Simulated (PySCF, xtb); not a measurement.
trans-1,3,3,3-tetrafluoropropene (C3H2F4), SMILES F/C=C/C(F)(F)F.

Harmonic wavenumbers (cm⁻¹) from GFN2-xTB (xtb 6.7.1) at its own minimum, in rising order: 43, 173, 176, 368, 377, 389, 499, 520, 624, 753, 853, 971, 1039, 1046, 1142, 1175, 1242, 1256, 1717, 3074, 3116.

Question: What does ωB97X-D3(BJ)/def2-SVP (PySCF 2.14.0) give at its own minimum? (The exact figures need the calculation; the answer reports its results.)

Answer: 82, 197, 201, 396, 420, 430, 570, 593, 710, 881, 909, 981, 1155, 1234, 1238, 1294, 1342, 1395, 1815, 3244, 3253. Paired by order, the mean absolute difference is 85 cm⁻¹ and the zero-point energies are 29.4 and 31.9 kcal/mol.
